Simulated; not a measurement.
**Nudged elastic band run: F3GeH2**

Input file:

```yaml
crystal:
  periodic: [false, false, false]
  atoms:
    - { symbol: Ge, position_ang: [-0.028972, 0.050814, -0.186397] }
    - { symbol: F, position_ang: [0.010524, -0.017838, 1.53269] }
    - { symbol: F, position_ang: [1.606052, -0.025495, -0.714334] }
    - { symbol: H, position_ang: [-0.744709, 1.290605, -0.697737] }
    - { symbol: F, position_ang: [-0.780359, -1.403262, -0.71453] }
    - { symbol: H, position_ang: [0.000364, -0.000925, 4.225307] }
magnetization:
  spin_polarized: true
  initial_magnetization: 1
basis:
  gaussian: { orbitals: def2-SVP }
hamiltonian:
  xc: b3lyp
  dispersion: d4
neb:
  order_check: false
  images: 9
  f_tol: 0.05
  max_iterations: 43
  final_atoms:
    - { symbol: Ge, position_ang: [0.54856762, 0.27548283, -0.03757949] }
    - { symbol: F, position_ang: [-0.30436589, 0.35402953, 2.58911628] }
    - { symbol: F, position_ang: [1.12900402, -0.31708093, -1.57533626] }
    - { symbol: H, position_ang: [-0.63652013, 1.25951915, -0.35153483] }
    - { symbol: F, position_ang: [-0.2119419, -1.19498386, 0.63042499] }
    - { symbol: H, position_ang: [-0.46184372, -0.48306773, 2.1899083] }
  initial_path:
    images:
      - { positions_ang: [[-0.028972, 0.050814, -0.186397], [0.010524, -0.017838, 1.53269], [1.606052, -0.025495, -0.714334], [-0.744709, 1.290605, -0.697737], [-0.780359, -1.403262, -0.71453], [0.000364, -0.000925, 4.225307]] }
      - { positions_ang: [[-0.0231829, 0.0406594, -0.14911728], [0.00843174, -0.01428986, 1.61215232], [1.60167113, -0.02038045, -0.68336153], [-0.74177674, 1.2854599, -0.66140441], [-0.78255824, -1.39677305, -0.68351601], [0.00031502, -0.00077694, 4.01024592]] }
      - { positions_ang: [[-0.0173938, 0.0305048, -0.11183757], [0.00633948, -0.01074172, 1.69161463], [1.59729026, -0.01526589, -0.65238905], [-0.73884448, 1.2803148, -0.62507182], [-0.78475749, -1.3902841, -0.65250203], [0.00026604, -0.00062889, 3.79518483]] }
      - { positions_ang: [[-0.0116047, 0.0203502, -0.07455785], [0.00424722, -0.00719358, 1.77107695], [1.59290939, -0.01015134, -0.62141658], [-0.73591223, 1.2751697, -0.58873922], [-0.78695673, -1.38379516, -0.62148804], [0.00021705, -0.00048083, 3.58012375]] }
      - { positions_ang: [[-0.0058156, 0.0101956, -0.03727813], [0.00215496, -0.00364544, 1.85053926], [1.58852852, -0.00503678, -0.5904441], [-0.73297997, 1.27002461, -0.55240663], [-0.78915598, -1.37730621, -0.59047406], [0.00016807, -0.00033277, 3.36506266]] }
      - { positions_ang: [[-2.65e-05, 4.1e-05, 1.59e-06], [6.27e-05, -9.73e-05, 1.93000158], [1.58414764, 7.777e-05, -0.55947163], [-0.73004771, 1.26487951, -0.51607404], [-0.79135522, -1.37081726, -0.55946007], [0.00011909, -0.00018472, 3.15000158]] }
      - { positions_ang: [[0.10969232, 0.05512936, -0.00751463], [-0.06082302, 0.07072807, 2.06182452], [1.49311892, -0.06335397, -0.76264456], [-0.7113422, 1.26380744, -0.4831662], [-0.67547256, -1.33565058, -0.32148306], [-0.09227347, -0.09676132, 2.95798292]] }
      - { positions_ang: [[0.21941115, 0.11021773, -0.01503084], [-0.12170874, 0.14155343, 2.19364746], [1.40209019, -0.12678571, -0.96581748], [-0.69263668, 1.26273537, -0.45025836], [-0.55958989, -1.3004839, -0.08350605], [-0.18466603, -0.19333792, 2.76596427]] }
      - { positions_ang: [[0.32912997, 0.1653061, -0.02254706], [-0.18259446, 0.2123788, 2.3254704], [1.31106147, -0.19021745, -1.16899041], [-0.67393116, 1.2616633, -0.41735051], [-0.44370723, -1.26531722, 0.15447096], [-0.27705859, -0.28991453, 2.57394561]] }
      - { positions_ang: [[0.43884879, 0.22039446, -0.03006327], [-0.24348017, 0.28320417, 2.45729334], [1.22003275, -0.25364919, -1.37216333], [-0.65522565, 1.26059122, -0.38444267], [-0.32782456, -1.23015054, 0.39244798], [-0.36945116, -0.38649113, 2.38192696]] }
      - { positions_ang: [[0.54856762, 0.27548283, -0.03757949], [-0.30436589, 0.35402953, 2.58911628], [1.12900402, -0.31708093, -1.57533626], [-0.63652013, 1.25951915, -0.35153483], [-0.2119419, -1.19498386, 0.63042499], [-0.46184372, -0.48306773, 2.1899083]] }
```

Launched with:

```bash
$ dft run input.yaml --threads 2 --pin off --max-ram 3072MiB --backend cpu --events-out ev --progress --plain --runs-dir out
```

Output, in part (warnings, iteration lines, the closing report on the highest movable image, with atoms numbered from 0):

```
NEB end point (image 0): max|allowed force component| = 3.034e-3 eV/Å (the criterion of neb.relax_end_points is 1.000e-2)
NEB end point (image 10): max|allowed force component| = 9.101e-3 eV/Å (the criterion of neb.relax_end_points is 1.000e-2)
NEB iter   1: max|band force component| = 8.659e1 eV/Å  barrier→ = 11.5991 eV  barrier← = 12.3063 eV  Δτ_max = 0.2000 Å  (306 SCF iters)
NEB iter   2: max|band force component| = 1.710e1 eV/Å  barrier→ = 1.1740 eV  barrier← = 1.8812 eV  Δτ_max = 0.1984 Å  (284 SCF iters)
NEB iter   3: max|band force component| = 1.042e1 eV/Å  barrier→ = 0.7153 eV  barrier← = 1.4225 eV  Δτ_max = 0.2000 Å  (287 SCF iters)
NEB iter   4: max|band force component| = 2.532e0 eV/Å  barrier→ = 0.8696 eV  barrier← = 1.5768 eV  Δτ_max = 0.2000 Å  (287 SCF iters)
NEB iter   5: max|band force component| = 1.398e0 eV/Å  barrier→ = 0.8223 eV  barrier← = 1.5295 eV  Δτ_max = 0.2000 Å  (275 SCF iters)
NEB iter   6: max|band force component| = 5.554e0 eV/Å  barrier→ = 1.0064 eV  barrier← = 1.7136 eV  Δτ_max = 0.0996 Å  (281 SCF iters)
NEB iter   7: max|band force component| = 3.087e0 eV/Å  barrier→ = 0.9287 eV  barrier← = 1.6359 eV  Δτ_max = 0.2000 Å  (274 SCF iters)
NEB iter   8: max|band force component| = 8.318e0 eV/Å  barrier→ = 0.8825 eV  barrier← = 1.5897 eV  Δτ_max = 0.1006 Å  (279 SCF iters)
NEB iter   9: max|band force component| = 1.185e0 eV/Å  barrier→ = 0.7928 eV  barrier← = 1.5000 eV  Δτ_max = 0.2000 Å  (269 SCF iters)
NEB iter  10: max|band force component| = 1.580e0 eV/Å  barrier→ = 0.4892 eV  barrier← = 1.1964 eV  Δτ_max = 0.1007 Å  (280 SCF iters)
NEB iter  11: max|band force component| = 6.551e-1 eV/Å  barrier→ = 0.2490 eV  barrier← = 0.9562 eV  Δτ_max = 0.2000 Å  (265 SCF iters)
NEB iter  12: max|band force component| = 2.057e0 eV/Å  barrier→ = 0.1327 eV  barrier← = 0.8399 eV  Δτ_max = 0.1002 Å  (265 SCF iters)
NEB iter  13: max|band force component| = 2.633e-1 eV/Å  barrier→ = 0.0447 eV  barrier← = 0.7520 eV  CI = image 4  Δτ_max = 0.2000 Å  (258 SCF iters)
NEB iter  14: max|band force component| = 4.773e-1 eV/Å  barrier→ = 0.1073 eV  barrier← = 0.8146 eV  CI = image 4  Δτ_max = 0.1010 Å  (266 SCF iters)
NEB iter  15: max|band force component| = 6.683e-1 eV/Å  barrier→ = 0.1275 eV  barrier← = 0.8347 eV  CI = image 4  Δτ_max = 0.1999 Å  (255 SCF iters)
NEB iter  16: max|band force component| = 9.442e-1 eV/Å  barrier→ = 0.1353 eV  barrier← = 0.8425 eV  CI = image 4  Δτ_max = 0.2000 Å  (269 SCF iters)
NEB iter  17: max|band force component| = 1.095e0 eV/Å  barrier→ = 0.1369 eV  barrier← = 0.8441 eV  CI = image 4  Δτ_max = 0.2000 Å  (268 SCF iters)
NEB iter  18: max|band force component| = 1.178e0 eV/Å  barrier→ = 0.1497 eV  barrier← = 0.8569 eV  CI = image 4  Δτ_max = 0.2000 Å  (272 SCF iters)
NEB iter  19: max|band force component| = 1.210e0 eV/Å  barrier→ = 0.1767 eV  barrier← = 0.8839 eV  CI = image 4  Δτ_max = 0.2000 Å  (270 SCF iters)
NEB iter  20: max|band force component| = 1.383e0 eV/Å  barrier→ = 0.2468 eV  barrier← = 0.9541 eV  CI = image 4  Δτ_max = 0.2000 Å  (267 SCF iters)
NEB iter  21: max|band force component| = 1.910e0 eV/Å  barrier→ = 0.3812 eV  barrier← = 1.0885 eV  CI = image 4  Δτ_max = 0.2000 Å  (267 SCF iters)
NEB iter  22: max|band force component| = 2.030e0 eV/Å  barrier→ = 0.6702 eV  barrier← = 1.3774 eV  CI = image 4  Δτ_max = 0.1952 Å  (264 SCF iters)
NEB iter  23: max|band force component| = 2.096e0 eV/Å  barrier→ = 0.9887 eV  barrier← = 1.6960 eV  CI = image 4  Δτ_max = 0.1962 Å  (265 SCF iters)
NEB iter  24: max|band force component| = 1.445e0 eV/Å  barrier→ = 1.1814 eV  barrier← = 1.8886 eV  CI = image 4  Δτ_max = 0.2000 Å  (257 SCF iters)
NEB iter  25: max|band force component| = 5.153e-1 eV/Å  barrier→ = 0.9964 eV  barrier← = 1.7036 eV  CI = image 4  Δτ_max = 0.1997 Å  (253 SCF iters)
NEB iter  26: max|band force component| = 1.312e0 eV/Å  barrier→ = 0.9258 eV  barrier← = 1.6330 eV  CI = image 4  Δτ_max = 0.1004 Å  (262 SCF iters)
NEB iter  27: max|band force component| = 1.739e-1 eV/Å  barrier→ = 0.9206 eV  barrier← = 1.6278 eV  CI = image 4  Δτ_max = 0.1948 Å  (249 SCF iters)
NEB iter  28: max|band force component| = 2.191e-1 eV/Å  barrier→ = 0.9169 eV  barrier← = 1.6242 eV  CI = image 4  Δτ_max = 0.0985 Å  (250 SCF iters)
NEB iter  29: max|band force component| = 3.561e-1 eV/Å  barrier→ = 0.9147 eV  barrier← = 1.6219 eV  CI = image 4  Δτ_max = 0.0504 Å  (238 SCF iters)
NEB iter  30: max|band force component| = 4.175e-1 eV/Å  barrier→ = 0.9132 eV  barrier← = 1.6204 eV  CI = image 4  Δτ_max = 0.0249 Å  (233 SCF iters)
NEB iter  31: max|band force component| = 9.188e-2 eV/Å  barrier→ = 0.9127 eV  barrier← = 1.6199 eV  CI = image 4  Δτ_max = 0.0501 Å  (231 SCF iters)
NEB iter  32: max|band force component| = 5.161e-2 eV/Å  barrier→ = 0.9124 eV  barrier← = 1.6197 eV  CI = image 4  Δτ_max = 0.1016 Å  (222 SCF iters)
NEB iter  33: max|band force component| = 8.268e-2 eV/Å  barrier→ = 0.9123 eV  barrier← = 1.6196 eV  CI = image 4  Δτ_max = 0.0499 Å  (242 SCF iters)
NEB iter  34: max|band force component| = 8.134e-2 eV/Å  barrier→ = 0.9123 eV  barrier← = 1.6195 eV  CI = image 4  Δτ_max = 0.0500 Å  (228 SCF iters)
NEB iter  35: max|band force component| = 1.155e-1 eV/Å  barrier→ = 0.9123 eV  barrier← = 1.6195 eV  CI = image 4  Δτ_max = 0.0251 Å  (220 SCF iters)
NEB iter  36: max|band force component| = 1.074e-1 eV/Å  barrier→ = 0.9123 eV  barrier← = 1.6195 eV  CI = image 4  Δτ_max = 0.0251 Å  (220 SCF iters)
NEB iter  37: max|band force component| = 1.409e-1 eV/Å  barrier→ = 0.9123 eV  barrier← = 1.6195 eV  CI = image 4  Δτ_max = 0.0125 Å  (213 SCF iters)
NEB iter  38: max|band force component| = 1.189e-1 eV/Å  barrier→ = 0.9123 eV  barrier← = 1.6195 eV  CI = image 4  Δτ_max = 0.0125 Å  (213 SCF iters)
NEB iter  39: max|band force component| = 4.353e-2 eV/Å  barrier→ = 0.9123 eV  barrier← = 1.6195 eV  CI = image 4  Δτ_max = 0.0000 Å  (478 SCF iters)
Total energy: -64688.33622832 eV, -2377.2525090616 hartree
Atom 0 at    -0.020189     0.152784     0.027145 Å, force    -0.000376    -0.000700     0.000783 eV/Å
Atom 1 at    -0.000906     0.025657     1.953329 Å, force     0.000379     0.000899    -0.002909 eV/Å
Atom 2 at     1.503553    -0.496958    -0.490300 Å, force    -0.000284     0.000237     0.000303 eV/Å
Atom 3 at    -0.273034     1.502487    -0.706865 Å, force     0.000117    -0.000262     0.000421 eV/Å
Atom 4 at    -1.200862    -1.006555    -0.495937 Å, force     0.000203     0.000284    -0.000124 eV/Å
Atom 5 at     0.054338    -0.283516     3.157627 Å, force    -0.000040    -0.000458     0.001526 eV/Å
Dipole moment:    -0.080662     0.426772     0.150314 e Å
```

It converged. The profile has 2 maxima (images 4, 8) with wells between them (image 6): this band takes more than one step, which may be the mechanism or a detour left from its start path. A structure lower than the first end lies on the path between it and the top, so the climb from that side starts below the end, which may itself be a saddle point or a shallow side well. Neighbouring images differ by up to 1.4 eV, so the band resolves the path poorly. A vibrational analysis at the climbing image gives one clearly imaginary mode, 1410i cm⁻¹: a first-order saddle point.

Final band (atoms are numbered from 1 in the order of the input):

```json
{"image": "0", "path coordinate (Å)": "0.00", "energy (kcal/mol)": "0.0", "Ge1–F2 (Å)": "1.72", "F2–H6 (Å)": "2.69"}
{"image": "1", "path coordinate (Å)": "2.09", "energy (kcal/mol)": "-0.2", "Ge1–F2 (Å)": "1.72", "F2–H6 (Å)": "2.89"}
{"image": "2", "path coordinate (Å)": "4.18", "energy (kcal/mol)": "-0.1", "Ge1–F2 (Å)": "1.72", "F2–H6 (Å)": "2.99"}
{"image": "3", "path coordinate (Å)": "6.27", "energy (kcal/mol)": "-0.1", "Ge1–F2 (Å)": "1.72", "F2–H6 (Å)": "2.97"}
{"image": "4", "path coordinate (Å)": "8.36", "energy (kcal/mol)": "21.0", "Ge1–F2 (Å)": "1.93", "F2–H6 (Å)": "1.24"}
{"image": "5", "path coordinate (Å)": "9.86", "energy (kcal/mol)": "-10.5", "Ge1–F2 (Å)": "2.74", "F2–H6 (Å)": "0.93"}
{"image": "6", "path coordinate (Å)": "11.36", "energy (kcal/mol)": "-15.9", "Ge1–F2 (Å)": "2.78", "F2–H6 (Å)": "0.95"}
{"image": "7", "path coordinate (Å)": "12.87", "energy (kcal/mol)": "-15.4", "Ge1–F2 (Å)": "2.88", "F2–H6 (Å)": "0.94"}
{"image": "8", "path coordinate (Å)": "14.38", "energy (kcal/mol)": "-12.9", "Ge1–F2 (Å)": "2.74", "F2–H6 (Å)": "0.93"}
{"image": "9", "path coordinate (Å)": "15.89", "energy (kcal/mol)": "-15.4", "Ge1–F2 (Å)": "2.88", "F2–H6 (Å)": "0.94"}
{"image": "10", "path coordinate (Å)": "17.40", "energy (kcal/mol)": "-16.3", "Ge1–F2 (Å)": "2.76", "F2–H6 (Å)": "0.94"}
```

Time of the run: 16 min on 2 threads of Arm Neoverse V2 (shared host), peak memory 0.24 GiB.
